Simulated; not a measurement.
The numbers below are computed, except where a source is named.
The niobium ion Nb3+, configuration [Kr] 4d2. Level of theory: scalar-relativistic Kohn-Sham, exchange-only B88, spin-polarised, spherical densities, point nucleus; open shells are filled with parallel spins first (spin-orbit coupling, left out, can overturn this in heavy ions) (a radial shooting solver on a logarithmic mesh with Libxc functionals).

Normalised radial functions P(r) = r R(r), r in bohr:

r           4p up    4d up  4d down
0.004107   0.0056   0.0000   0.0000
0.006176   0.0116   0.0001   0.0001
0.009213   0.0235   0.0003   0.0003
0.01385    0.0469   0.0011   0.0011
0.02067    0.0884   0.0032   0.0032
0.03108    0.1574   0.0094   0.0095
0.04637    0.2480   0.0253   0.0255
0.06973    0.3260   0.0638   0.0645
0.104      0.2957   0.1398   0.1413
0.1564     0.0477   0.2595   0.2621
0.2334    -0.3470   0.3673   0.3708
0.3509    -0.5117   0.3364   0.3389
0.5236    -0.0667   0.0531   0.0515
0.7873     0.7065  -0.4182  -0.4245
1.175      0.9997  -0.7701  -0.7731
1.766      0.6200  -0.7499  -0.7443
2.635      0.1799  -0.4343  -0.4331
3.963      0.0184  -0.1272  -0.1330
5.911      0.0005  -0.0146  -0.0169

4p up: eigenvalue -64.139 eV, 2 radial nodes at r = 0.165, 0.543 bohr, <r> = 1.28 bohr, 90 % of the charge inside 1.89 bohr. 4d up: eigenvalue -30.376 eV, 1 radial node at r = 0.551 bohr, <r> = 1.73 bohr, 90 % of the charge inside 2.66 bohr. 4d down (empty): eigenvalue -28.344 eV, 1 radial node at r = 0.550 bohr, <r> = 1.73 bohr, 90 % of the charge inside 2.68 bohr.

Timing: the calculation behind this needed 0.24 s of wall time on one thread (processor not recorded).
